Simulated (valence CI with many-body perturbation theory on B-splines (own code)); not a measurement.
## Nd19+: what the settings do

Calculated by valence CI with perturbative core correlation (CI+MBPT): five valence electrons over a frozen Dirac-Fock core [Kr], a basis of 6 s, 6 p, 5 d, 5 f, 1 g functions for each j, with the one-electron correlation potential Σ1 (screened to all orders), the two-electron term Σ2, the three-electron term Σ3, Breit, model QED; selected single and double excitations, second order for the rest, scaled by the run's own slope (own B-spline code, finite nucleus).

No measured levels were compared; by estimate terms of the open shell hold to 2 to 4 % of their energy, and close levels can change places. Among the levels kept, up to 380 cm⁻¹ of a level comes from second order outside the variational space, and about a tenth of that is noise between levels of different J, which matters for small intervals. Only levels of the ground parity were solved; by the run's estimate the other parity begins above the list, which can be wrong where configurations are misplaced.

The reference run has the lowest level (4d3/2^4 4d5/2) J=5/2 [a] and an ionisation energy of 562.247 eV. Its largest variational space holds 9990 state functions.

Levels are named by their leading jj configuration (3d3/2^4 stands for four electrons in 3d with j = 3/2), which in mixed levels can hold well under half, so a name can repeat and another be missing. Letters in brackets count levels of one name in rising energy.

Changed runs:
A. orbitals per symmetry with explicit Σ2 and valence Breit (the others get mean screening factors) 5 → 2
B. QED terms on → off
C. highest l in the core sums 6 → 7
D. correlating orbitals by l 3 3 3 3 1 → 2 2 1 1 0; natural orbitals for correlation on → off (bad on purpose)

Excitation energies of the reference run in cm⁻¹, and shifts in cm⁻¹:

```
                      Level  Reference       A       B       C         D
  (4d3/2^4 4d5/2) J=5/2 [b]      36027    +142     +25    +3.2     +1401
(4d3/2^3 4d5/2^2) J=7/2 [a]      55293    +144     -27    +1.5     +1497
    (4d3/2^3 4d5/2^2) J=3/2      57679    +137     -25    +2.2     +1578
   (4d3/2^3 4d5/2^2) J=11/2      59273    +183     -36    +1.2     +1365
(4d3/2^3 4d5/2^2) J=5/2 [a]      63592    +133     -64    +0.3     +1384
    (4d3/2^3 4d5/2^2) J=9/2      63712    +149     -51    +0.7     +1455
    (4d3/2^3 4d5/2^2) J=1/2      69200    +150     -54    +1.6     +1619
(4d3/2^3 4d5/2^2) J=7/2 [b]      79293    +147     -71    +0.6     +1856
(4d3/2^3 4d5/2^2) J=5/2 [b]      83720    +186     -80    +1.1     +1899
(4d3/2^2 4d5/2^3) J=7/2 [a]      91201    +192     -80    +1.0     +2097
   (4d3/2^2 4d5/2^3) J=11/2      92342    +254    -115    -0.9     +1507
    (4d3/2^2 4d5/2^3) J=1/2      95982    +141    -139    -1.3     +1680
     Ionisation energy (eV)    562.247  +0.104  -0.012  -0.022  +0.00083
```

Timing: 5 timed runs behind this took 46 to 82 s of wall time each (median 82 s), on one thread of Arm Neoverse V1. The hosts were shared with other jobs.
